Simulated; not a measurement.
Values are calculated unless marked as measured or tabulated.
Kinetic energies: the exact non-interacting value of the Kohn-Sham orbitals and orbital-free approximations, as 100 (|E| - |E exact|)/|E exact|, negative where the magnitude is too small. Species: Zn12+ [Ar]; Al3+ [Ne]. Code: a radial shooting solver on a logarithmic mesh with Libxc functionals. Model: non-relativistic Kohn-Sham, exchange-only PBE, spin-polarised, spherical densities, point nucleus. Every spin shell is full or empty, so the densities are truly spherical. Functionals are evaluated on that one density, not self-consistently.

| functional | Zn12+ | Al3+ |
|---|---|---|
| exact (hartree) | 1717.20 | 239.882 |
| Thomas-Fermi | -6.75 | -7.70 |
| TF + vW | +45.23 | +57.61 |
| LC94 | -0.23 | +0.18 |
| APBEK | -0.14 | +0.30 |
| revAPBEK | +0.13 | +0.71 |
| Perdew 92 | -0.96 | -0.43 |
| Pearson | -1.53 | -1.81 |
| DePristo-Kress | -0.28 | +0.11 |
| Ernzerhof | -0.49 | +0.39 |

Time and hardware: of two timed runs behind this, the shorter took 0.06 s of wall time and the longer 0.08 s, on one thread (processor not recorded).
